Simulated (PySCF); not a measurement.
C2H6Bi (SMILES [CH3][Bi][CH3]), doublet, at a GFN2-xTB geometry (such geometries of metal compounds can be far from the true shape) (the spin is typed, not shown lowest) (core potentials on Bi).

The PySCF input:
```python
from pyscf import gto, scf, dft

mol = gto.M(
    atom='''
Bi    0.189510   -0.011201    0.228492
C     0.439302    0.241447   -2.022926
H     1.093793   -0.525586   -2.418202
H     0.862110    1.212368   -2.249777
H    -0.529834    0.158329   -2.493929
C    -2.077109   -0.144456    0.048021
H    -2.343627   -0.980729   -0.585283
H    -2.462307    0.765503   -0.393506
H    -2.522650   -0.282160    1.025269
''',
    basis='def2-svp',
    ecp={'Bi': 'def2-svp'},
    charge=0,
    spin=1,
    verbose=4,
)

mf = dft.UKS(mol)
mf.xc = 'pbe0'
mf.kernel()
```

### Question
What does this run give for the nuclear repulsion energy, total energy, Mulliken (on the basis functions themselves) charges in atom order, HOMO energy, dipole moment, <S^2>?

### Answer

```
Quantity                                                                                                                                        Result
------------------------------------------------------------------  ----------------------------------------------------------------------------------
nuclear repulsion energy                                                                                                                   121.5683 Eh
total energy                                                                                                                            -294.265755 Ha
Mulliken (on the basis functions themselves) charges in atom order  Bi1 0.30, C2 -0.38, H3 0.08, H4 0.08, H5 0.07, C6 -0.38, H7 0.08, H8 0.08, H9 0.07
HOMO energy                                                                                                                                   -5.31 eV
dipole moment                                                                                                                                   0.02 D
<S^2>                                                                                                                                            0.754
```

These values belong to the state on which the SCF converged, which isn't shown to be the lowest.

### Question
Roughly what does it cost on one core?

### Answer
around 12 core-seconds (rough).
